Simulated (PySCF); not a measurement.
CF4, charge +1, doublet, at a GFN2-xTB geometry (a state made from the parent by changing its charge; the spin is typed, not shown lowest); PySCF with B3LYP/cc-pVDZ, IEF-PCM(n-hexane).

Input for PySCF:
```python
from pyscf import gto, scf, dft, solvent

mol = gto.Mole()
mol.atom = '''
    F     0.021375   -1.053067   -0.803315
    C     0.000000   -0.000000   -0.000000
    F    -0.201725    1.121215   -0.675948
    F    -0.995967   -0.074357    0.870197
    F     1.176317    0.006210    0.609066
'''
mol.basis = 'cc-pvdz'
mol.charge = 1
mol.spin = 1
mol.verbose = 4
mol.build()

mf = dft.UKS(mol)
mf.xc = 'b3lyp'
mf = mf.PCM()
mf.with_solvent.method = 'IEF-PCM'
mf.with_solvent.eps = 1.8819
mf.with_solvent.lebedev_order = 41
mf.kernel()
mf.analyze()
```

The four fluorine atoms are equivalent by symmetry in this geometry, but the SCF ends on a broken-symmetry solution, with more of the spin and positive charge on one pair of them than on the other. The unequal fluorine populations and the nonzero dipole belong to that solution; a density with the full symmetry of the nuclei would have no dipole about the carbon atom.

What the program printed (banner, timings and long lists left out):

```
PySCF version 2.14.0

[INPUT] verbose = 4
[INPUT] num. atoms = 5
[INPUT] num. electrons = 41
[INPUT] charge = 1
[INPUT] spin (= nelec alpha-beta = 2S) = 1
[INPUT] symmetry False subgroup None
[INPUT] Mole.unit = angstrom
[INPUT] Symbol           X                Y                Z      unit          X                Y                Z       unit  Magmom
[...]
nuclear repulsion = 205.233345622661
number of shells = 25
number of NR pGTOs = 130
number of NR cGTOs = 70
basis = cc-pvdz
ecp = {}

******** <class 'pyscf.solvent._attach_solvent.PCMUKS'> ********
method = PCMUKS
initial guess = minao
damping factor = 0
level_shift factor = 0
DIIS = <class 'pyscf.scf.diis.CDIIS'>
diis_start_cycle = 1
diis_space = 8
diis_damp = 0
SCF conv_tol = 1e-09
SCF conv_tol_grad = None
SCF max_cycles = 50
direct_scf = True
direct_scf_tol = 1e-13
number electrons alpha = 21  beta = 20
XC library pyscf.dft.libxc version 7.1.2
    S. Lehtola, C. Steigemann, M. J. T. Oliveira, and M. A. L. Marques,  SoftwareX 7, 1–5 (2018)
XC functionals = b3lyp
    P. J. Stephens, F. J. Devlin, C. F. Chabalowski, and M. J. Frisch,  J. Phys. Chem. 98, 11623 (1994)
radial grids:
    Treutler-Ahlrichs [JCP 102, 346 (1995); DOI:10.1063/1.469408] (M4) radial grids

becke partition: Becke, JCP 88, 2547 (1988); DOI:10.1063/1.454033
pruning grids: <function nwchem_prune>
grids dens level: 3
symmetrized grids: False
atomic radii adjust function: <function treutler_atomic_radii_adjust>
small_rho_cutoff = 0
******** <class 'pyscf.solvent.pcm.PCM'> (In testing) ********

WARN: PCM is an experimental feature. It is still in testing.
Features and APIs may be changed in the future.

lebedev_order = 41 (590 grids per sphere)
eps = 1.8819
frozen = False
Set gradient conv threshold to 3.16228e-05
tot grids = 71168
PCM E_diel = -0.000179714965575706
Solvent Energy = -0.000179714965575706
init E= -438.260357714759

PCM E_diel = -0.0555381204617932
Solvent Energy = -0.0555381204617932
cycle= 1 E= -436.809495925646  delta_E= 1.45  |g|= 0.697  |ddm|=  1.6
PCM E_diel = -0.0602348933039493
Solvent Energy = -0.0602348933039493
cycle= 2 E= -436.279875430591  delta_E= 0.53  |g|= 1.45  |ddm|= 1.48
PCM E_diel = -0.0541083674720876
Solvent Energy = -0.0541083674720876
cycle= 3 E= -436.899750867163  delta_E= -0.62  |g|= 0.513  |ddm|= 1.25
PCM E_diel = -0.0515603380162993
Solvent Energy = -0.0515603380162993
cycle= 4 E= -436.992215254293  delta_E= -0.0925  |g|= 0.0837  |ddm|= 0.299
PCM E_diel = -0.0508741171430864
[...]
converged SCF energy = -436.996742003891  <S^2> = 0.75387814  2S+1 = 2.0038744
Total Energy =                        -436.996742003890517
[...]
spin_pop of  1 C 3dyz     -0.00061
spin_pop of  1 C 3dz^2    -0.00067
spin_pop of  1 C 3dxz     -0.00039
spin_pop of  1 C 3dx2-y2   -0.00037
spin_pop of  2 F 1s       -0.00000
spin_pop of  2 F 2s        0.00220
spin_pop of  2 F 3s       -0.00009
spin_pop of  2 F 2px       0.24420
spin_pop of  2 F 2py       0.01717
spin_pop of  2 F 2pz       0.09764
spin_pop of  2 F 3px       0.00092
spin_pop of  2 F 3py       0.00027
spin_pop of  2 F 3pz       0.00049
spin_pop of  2 F 3dxy      0.00003
spin_pop of  2 F 3dyz     -0.00001
spin_pop of  2 F 3dz^2     0.00001
spin_pop of  2 F 3dxz      0.00001
spin_pop of  2 F 3dx2-y2   -0.00003
spin_pop of  3 F 1s       -0.00000
spin_pop of  3 F 2s        0.00220
spin_pop of  3 F 3s       -0.00009
spin_pop of  3 F 2px       0.05671
spin_pop of  3 F 2py       0.26356
spin_pop of  3 F 2pz       0.03880
spin_pop of  3 F 3px       0.00039
spin_pop of  3 F 3py       0.00098
spin_pop of  3 F 3pz       0.00032
spin_pop of  3 F 3dxy      0.00003
spin_pop of  3 F 3dyz      0.00002
spin_pop of  3 F 3dz^2     0.00001
spin_pop of  3 F 3dxz     -0.00002
spin_pop of  3 F 3dx2-y2   -0.00002
spin_pop of  4 F 1s       -0.00000
spin_pop of  4 F 2s        0.00094
spin_pop of  4 F 3s       -0.00006
spin_pop of  4 F 2px       0.02343
spin_pop of  4 F 2py       0.05142
spin_pop of  4 F 2pz       0.08503
spin_pop of  4 F 3px       0.00012
spin_pop of  4 F 3py       0.00015
spin_pop of  4 F 3pz       0.00023
spin_pop of  4 F 3dxy      0.00001
spin_pop of  4 F 3dyz      0.00000
spin_pop of  4 F 3dz^2     0.00002
spin_pop of  4 F 3dxz     -0.00001
spin_pop of  4 F 3dx2-y2   -0.00000
 ** Mulliken Spin Density (per atom)  **
spin density of  0 F =      0.16082
spin density of  1 C =     -0.04781
spin density of  2 F =      0.36281
spin density of  3 F =      0.36288
spin density of  4 F =      0.16130
 ** Mulliken pop alpha/beta on meta-lowdin orthogonal AOs **
 ** Mulliken pop       alpha | beta **
In total            21.00000 | 20.00000
 ** Mulliken atomic charges   ( Nelec_alpha | Nelec_beta ) **
charge of  0F =     -0.05597  (     4.60839      4.44758 )
charge of  1C =      0.98307  (     2.48456      2.53237 )
charge of  2F =      0.06425  (     4.64928      4.28647 )
charge of  3F =      0.06430  (     4.64929      4.28641 )
charge of  4F =     -0.05566  (     4.60848      4.44718 )

WARN: System has nonzero charge 1; the dipole moment is origin-dependent.
Location of origin: [0. 0. 0.]

Dipole moment(X, Y, Z, Debye): -0.69089,  0.60532,  0.11330
```
